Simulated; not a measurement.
Reactions of `OB[Si](F)([SiH3])Cl`.

Calculated with an electronic-structure code (gas phase, PBE0-D4/def2-TZVP geometries, no zero-point term in ΔE). CCSD(T)/CBS adds triple-zeta CCSD(T) − MP2 to the extrapolated MP2 energy (def2 sets, frozen cores). This one scheme is used for every species. Functionals use def2-TZVPP. One conformer a species, not always the lowest.

```tsv
reaction	r2SCAN-D4 (kcal/mol)	CCSD/CBS(def2) (kcal/mol)	B2PLYP (kcal/mol)	CCSD(T)/CBS(def2) (kcal/mol)
`OB[Si](F)([SiH3])Cl` + SiH₄ → `F[Si]([SiH3])([SiH3])Cl` + `BO`	-4.5	-4.1	-3.7	-4.2
`OB[Si](F)([SiH3])Cl` + `BOCF` → `BOC[SiH3]` + `OB[Si](F)(F)Cl`	-44.9	-47.5	-46.8	-47.1
`OB[Si](F)([SiH3])Cl` + `CCO` → `CCOBO` + `F[SiH]([SiH3])Cl`	-39.4	-39.4	-40.5	-39.0
`OB[Si](F)([SiH3])Cl` + `BC#CF` → `BC#CBO` + `F[Si](F)([SiH3])Cl`	-86.6	-88.6	-87.9	-88.0
`OB[Si](F)([SiH3])Cl` + `[SiH3]S` → `OBS` + `F[Si]([SiH3])([SiH3])Cl`	-11.0	-8.6	-9.2	-9.1
`OB[Si](F)([SiH3])Cl` → `B[Si](F)(Cl)O[SiH3]`	-16.8	-21.2	-19.6	-19.6
`OB[Si](F)([SiH3])Cl` + Cl₂ → `OBCl` + `F[Si]([SiH3])(Cl)Cl`	-96.8	-95.2	-95.4	-94.8
`OB[Si](F)([SiH3])Cl` → `F[Si]Cl` + `OB[SiH3]`	37.6	33.8	30.8	34.1
`OB[Si](F)([SiH3])Cl` + `C=C(F)Cl` → `F[Si]([SiH3])(Cl)Cl` + `C=C(F)BO`	-51.7	-53.2	-52.3	-52.6
`OB[Si](F)([SiH3])Cl` + `SBCl` → `OBBS` + `F[Si]([SiH3])(Cl)Cl`	-5.4	-6.0	-5.2	-5.6
```

Largest T1 diagnostic: 0.016, for `BC#CBO`.

Wall times of runs on species here (2 to 12 atoms): PBE0-D4/def2-TZVPP single point (25 runs), 0.45 to 5.5 s each; PBE0-D4/def2-TZVP vibrational analysis (22 runs), 4.2 s to 2.8 min each. They ran on 2 to 4 threads of various AMD EPYC and Arm Neoverse processors (where recorded). Some hosts were shared with other jobs. The program was a development build.
